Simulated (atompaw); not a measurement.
# selenium: variants of one PAW (atompaw) potential

Base potential:

atompaw 4.2.0.5 input, output lines left out:

```
Se 34
LDA-PW scalarrelativistic loggrid 1500 logderivrange -15 5 501
4 4 3 0 0 0
4 1 2
0 0 0
c
c
c
v
c
v
v
v
2
1.60 1.40 1.40 1.10
y
-0.1
n
n
y
-0.95
n
custom polynom2 7 10 vanderbiltortho sinc
bessel
1.60
1.60
1.05
1.60
1.30
1.30
```

Cutoffs, loose and tight: the cutoffs (Ry, on a coarse ladder) from which the occupation-weighted sum of valence levels, in a spherical-Bessel basis at the reference potential, stays within 10 and 1 mRy of its value at 400 Ry. They see the waves, projectors and local potential, not the compensation charge or the core. A dash means not determined.

A true bound ghost makes a file unfit for plane-wave use even where its test errors are small: the radial tests pick states by their node count and pass the ghost by.

Cutoffs are not given where the Bessel-basis levels miss the radial ones by over 6 mRy, ghosts where they miss by over 20 mRy; a channel whose overlap is not positive is not tested.

```tsv
change	outcome	cutoff, loose	cutoff, tight	bound ghosts
base	generated	–	–	none
wave 3d (bound): rc 1.30 bohr becomes 3d (bound): rc 1.34 bohr	generated	–	–	none
core [Ar], valence charge 16; reference 3d10 4s2 4p2.5; waves now 4s (bound): rc 1.70 bohr; 4s channel at -2 Ry: rc 1.70 bohr; 4p (bound): rc 1.70 bohr; 4p channel at -0.05 Ry: rc 1.70 bohr; 3d (bound): rc 1.35 bohr; 3d channel at -2.05 Ry: rc 1.35 bohr; local potential bessel scheme, radius 1.35 bohr; core correction smooth core density matched at 1.65 bohr; augmentation sinc compensation charge, radius 1.45 bohr; PAW radius 1.70 bohr; waves and projectors: custom polynom2 7 10 vanderbiltortho	generated	over 300 Ry	over 300 Ry	none
wave 3d channel at -0.95 Ry: rc 1.30 bohr becomes 3d channel at -0.95 Ry: rc 1.20 bohr	generated	–	–	none
local potential troulliermartins scheme with l = 3 at 0 Ry, radius 1.40 bohr	failed: atompaw: The overlap operator has at least one negative eigenvalue!	–	–	–
augmentation besselshape compensation charge, radius 1.40 bohr; PAW radius 1.60 bohr; waves and projectors: custom polynom2 7 10 vanderbiltortho	generated	–	–	none
local potential bessel scheme, radius 1.06 bohr	generated	–	–	s
augmentation sinc compensation charge, radius 1.40 bohr; PAW radius 1.60 bohr; waves and projectors: custom polynom vanderbiltortho	generated	120 Ry	200 Ry	none
wave 3d channel at -0.95 Ry: rc 1.30 bohr becomes 3d channel at -5.47 Ry: rc 1.30 bohr	generated	–	–	none
reference 3p6 3d10 4s2 4p3.5	generated	–	–	none
```

Timing: 10 timed runs behind this (1 unconverged or failed) lasted 2.8 to 4.2 s of wall time each (median 3 s), on one thread (processor not recorded).
